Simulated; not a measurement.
Trend from Fe to Hs: ionisation energy by Delta-SCF between NIST ground configurations, and size. Method: scalar-relativistic Kohn-Sham, SCAN, spin-unpolarised, spherical densities, finite nucleus; meta-GGA in the generalised Kohn-Sham scheme; Fermi nuclear charge, rms radius of each element as measured or else 0.836 A^(1/3) + 0.57 fm; computed with a radial shooting solver on a logarithmic mesh with Libxc functionals.

species,configuration,configuration of the ion,IE (eV),NIST (eV),kind,-e(HOMO) (eV),outermost,<r> outermost (bohr)
Fe,[Ar] 3d6 4s2,[Ar] 3d6 4s1,8.922,7.902,exp.,5.548 (4s),4s,2.98
Ru,[Kr] 4d7 5s1,[Kr] 4d7,7.132,7.361,exp.,4.255 (5s),5s,3.36
Os,[Xe] 4f14 5d6 6s2,[Xe] 4f14 5d6 6s1,10.115,8.438,exp.,6.311 (5d),6s,2.89
Hs,[Rn] 5f14 6d6 7s2,[Rn] 5f14 6d5 7s2,9.804,7.6,semi-emp.,5.381 (6d),7s,2.75

Reference values: NIST Atomic Spectra Database (exp. = measured, semi-emp. = semi-empirical, theory = theoretical value adopted there). Spin polarisation and multiplet splitting are left out, so open shells lie too high by an amount that depends on their filling. Spin-orbit splitting is averaged out at the scalar-relativistic level.

Beside tabulated values, note that spin-unpolarised runs miss the spin-polarisation part of the exchange energy of open shells, and scalar-relativistic runs lack spin-orbit coupling.

Time and hardware: 8 timed runs behind this took 0.12 to 0.24 s of wall time each (median 0.18 s), on one thread (processor not recorded).
